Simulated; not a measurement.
Values are calculated unless marked as measured or tabulated.
Correlation energies from several functionals, in hartree. Species: Rg [Rn] 5f14 6d10 7s1; Tm58+ [Ne] 3s1; Cn [Rn] 5f14 6d10 7s2; Be3+ 1s1; Lr+ [Rn] 5f14 7s2. Code: a radial shooting solver on a logarithmic mesh with Libxc functionals. Model: non-relativistic Kohn-Sham, exchange-only LDA, spin-polarised, spherical densities, point nucleus. Every spin shell is full or empty, so the densities are truly spherical. Functionals are evaluated on that one density, not self-consistently.

functional       Rg     Tm58+       Cn        Be3+      Lr+
PW92        -12.082   -1.4788  -12.201   -0.037584  -11.047
VWN5        -12.129   -1.4827  -12.248   -0.037517  -11.089
Chachiyo    -11.963   -1.4705  -12.082   -0.037188  -10.936
PBE         -7.3444  -0.46538  -7.4162  -0.0061929  -6.6525
LYP         -6.1961  -0.56359  -6.2563           0  -5.6806
P86         -8.2068  -0.92037  -8.2904   0.0047996  -7.4483
PW91        -7.8438  -0.59075  -7.9206  -0.0080311  -7.1148
AM05        -11.465   -1.3404  -11.578   -0.032813  -10.465
OP (B88)    -6.1156  -0.53980  -6.1727           0  -5.5952
TPSS        -7.3376  -0.46757  -7.4112           0  -6.6499
SCAN        -7.4009  -0.47450  -7.4754           0  -6.7302
r2SCAN      -7.3993  -0.47957  -7.4752           0  -6.7347
B95         -9.1853  -0.79722  -9.2830           0  -8.3344

Cost: 5 timed runs behind this needed 0.08 to 0.52 s of wall time each (median 0.48 s), on one thread (processor not recorded).
